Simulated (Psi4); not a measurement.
C$_{3}$H$_{12}$AlN, charge +1, doublet, geometry from GFN2-xTB (such geometries of metal compounds can be far from the true shape) (a state made from the parent by changing its charge; the spin is typed, not shown lowest). Base run: CCSD(T)/STO-3G in Psi4.

Here is a job for Psi4.
```
memory 2 GB

molecule mol {
1 2
  Al    0.712480    1.090169    0.916447
  H     2.259694    0.825679    0.692636
  H     0.184205    2.474168    0.331014
  H     0.201268    0.753315    2.379016
  C     0.260725    0.005916   -1.576641
  N    -0.164116   -0.306283   -0.213466
  C    -1.595996   -0.059358   -0.055509
  C     0.192719   -1.671939    0.163492
  H    -0.301767   -0.568991   -2.316603
  H     1.324605   -0.210970   -1.693265
  H     0.100699    1.073034   -1.772696
  H    -1.909524   -0.324667    0.956317
  H    -2.186610   -0.635253   -0.772432
  H    -1.801596    1.006158   -0.214228
  H    -0.304546   -2.406199   -0.474987
  H     1.272659   -1.807027    0.077681
  H    -0.097205   -1.855185    1.199950
}

set basis sto-3g
set reference uhf

energy('ccsd(t)')
print_variables()
```

Each row names what was changed in the base input (with any setting that the change needs).

| change | ΔE vs base (kcal/mol) | MP2 correlation (Eh) | CC correlation without the perturbative part (Eh) | basis functions | core-seconds (rough) | outcome |
|---|---|---|---|---|---|---|
| base | 0.000 | -0.25765 | -0.34191 | 41 | 30 | converged |
| cc_type = df | - | - | - | - | - | input refused |
| scf_type = pk; mp2_type = conv | 0.000 | -0.25765 | -0.34191 | 41 | 30 | converged |
| puream = on | 0.000 | -0.25765 | -0.34191 | 41 | 30 | converged |
| method = scs-mp2 | 39.33 | -0.25765 | - | 41 | 3 | converged |
| method = ccsd | ___ | -0.25765 | -0.34191 | 41 | 20 | converged |
| method = mp2 | 54.75 | -0.25758 | - | 41 | 4 | converged |
| method = cisd | - | - | - | - | - | input refused |
| freeze_core = on | ___ | ___ | ___ | 41 | 10 | converged |
| method = mp2.5 | 37.45 | -0.25758 | - | 41 | 5 | converged |

Fill in the missing entries.


- method = ccsd, ΔE vs base (kcal/mol): 2.32
- freeze_core = on, ΔE vs base (kcal/mol): 6.07
- freeze_core = on, MP2 correlation (Eh): -0.24773
- freeze_core = on, CC correlation without the perturbative part (Eh): -0.33264

Open shells are given as the SCF converged; they aren't shown to be the lowest states, and a large step between rows can be another state.

- cc_type = df: ended with `psi4.driver.p4util.exceptions.MissingMethodError: Method=ccsd(t) is not available for any derivative level under conditions CC_TYPE=DF, REFERENCE=UHF, FREEZE_CORE=FALSE, QC_MODULE=(auto). See https://psicode.org/psi4manual/master/introduction.html#ss-ccsd-prt-`
- method = cisd: ended with `psi4.driver.p4util.exceptions.MissingMethodError: Method=cisd is not available for any derivative level under conditions CI_TYPE=CONV, REFERENCE=UHF, FREEZE_CORE=FALSE, QC_MODULE=(auto). See https://psicode.org/psi4manual/master/introduction.html#ss-cisd. Or d`
